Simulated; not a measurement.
The numbers below are computed, except where a source is named.
All-electron atom: the cerium ion Ce3+ in [Kr] 4d10 4f1 5s2 5p5 6p1 (not the ground configuration). Code: a radial shooting solver on a logarithmic mesh with Libxc functionals. Model: scalar-relativistic Kohn-Sham, PBE, spin-polarised, spherical densities, finite nucleus; open shells are filled with parallel spins first (spin-orbit coupling, left out, can overturn this in heavy ions); Fermi nuclear charge, rms radius 4.8771 fm.

Unscreened Slater integrals over Kohn-Sham orbitals (cm^-1). They are taken over the spin-up orbitals.

integral,value
"F0(6p,6p)",52102
"F2(6p,6p)",28884
"F0(6p,4f)",67690
"F2(6p,4f)",12192
"G2(6p,4f)",3305.2
"G4(6p,4f)",3072.5
"F0(6p,5p)",64275
"F2(6p,5p)",18939
"G0(6p,5p)",3663.1
"G2(6p,5p)",5128.7
"F0(6p,5s)",65311
"G1(6p,5s)",5957.1
"F0(4f,4f)",197260
"F2(4f,4f)",92946
"F4(4f,4f)",58124
"F6(4f,4f)",41757
"F0(4f,5p)",137680
"F2(4f,5p)",52370
"G2(4f,5p)",29762
"G4(4f,5p)",22837
"F0(4f,5s)",150900
"G3(4f,5s)",32854
"F0(5p,5p)",117740
"F2(5p,5p)",64053
"F0(5p,5s)",124520
"G1(5p,5s)",84230
"F0(5s,5s)",133070

Derived for the open shells (J is the average intra-shell exchange parameter used in DFT+U). 4f: F4/F2 = 0.625, F6/F2 = 0.449, J = (286 F2 + 195 F4 + 250 F6)/6435 = 7515 cm^-1. 5p: J = F2/5 = 12810 cm^-1. 6p: J = F2/5 = 5777 cm^-1.

Run time: the calculation behind this needed 0.23 s (wall time) on one thread (processor not recorded).
